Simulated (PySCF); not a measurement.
C$_{2}$H$_{6}$, charge +1, doublet, at a GFN2-xTB geometry (a state made from the parent by changing its charge; the spin is typed, not shown lowest); PySCF with B3LYP/cc-pVDZ, IEF-PCM(water).

Starting point, a job that works:

The PySCF input:
```python
from pyscf import gto, scf, dft, solvent

mol = gto.M(
    atom='''
C    -0.718112    0.139193   -0.027591
C     0.718112   -0.139193    0.027591
H    -1.254864   -0.576704   -0.687777
H    -0.966643    1.166859   -0.287979
H    -1.236980   -0.168413    0.906546
H     0.966643   -1.166859    0.287979
H     1.254864    0.576704    0.687777
H     1.236980    0.168413   -0.906546
''',
    basis='cc-pvdz',
    charge=1,
    spin=1,
    verbose=4,
)

mf = dft.UKS(mol)
mf.xc = 'b3lyp'
mf = mf.PCM()
mf.with_solvent.method = 'IEF-PCM'
mf.with_solvent.eps = 78.3553
mf.kernel()
```

It converges to -79.51278 Eh.

Edit:
```diff
 mf.with_solvent.method = 'IEF-PCM'
-mf.with_solvent.eps = 78.3553
+mf.with_solvent.eps = 'water'
 mf.kernel()
```

Task: What does the program do after this edit?

Result: Eps was given the solvent's name. The program stops before any SCF cycle: `TypeError: unsupported operand type(s) for -: 'str' and 'float'`.

Edit:
```diff
 mf.with_solvent.method = 'IEF-PCM'
-mf.with_solvent.eps = 78.3553
+mf.with_solvent.eps = 1.78
 mf.kernel()
```

Task: Predict the outcome of the edited job.

Result: The optical dielectric constant of water was typed for the static one. The run ends without an error, but with the wrong result: -79.45224 Eh against -79.51278 Eh for the correct input (37.99 kcal/mol).
